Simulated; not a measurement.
Consider the redistribution: `C=C(F)B(O)F` + `CC(C)OBS` → `CC(C)OB(O)F` + `C=C(F)BS`.

Calculated with an electronic-structure code (gas phase, PBE0-D4/def2-TZVP geometries, no zero-point term in ΔE). CCSD(T)/CBS is the MP2 limit (def2-TZVPP, def2-QZVPP) plus CCSD(T) − MP2 in def2-TZVPP, frozen cores. One conformer a species, not always the lowest.

| level | ΔE (eV) |
| --- | --- |
| SCS-MP2/def2-TZVPP | -0.10 |
| SCS-MP2/def2-QZVPP | -0.10 |

(1) What does CCSD(T)/CBS give? (An estimate is asked.)

Largest T1 diagnostic among the species: 0.014.

Answers

(1) The program gave: -0.11 eV. The listed levels differ from it by 0.01, 0.01 eV.

From PBE to PBE0 (25 % exact exchange), in def2-TZVPP and without D4, ΔE moves by −0.03 eV.

CCSD(T)/CBS has its own doubt, a few kJ/mol and more with outer-core shells, so smaller differences from it don't rank the levels.

Wall time of a run on species here: PBE0-D4/def2-TZVP vibrational analysis, 2.9 min. It ran on 2 threads of Arm Neoverse V1. Shared host; development build.
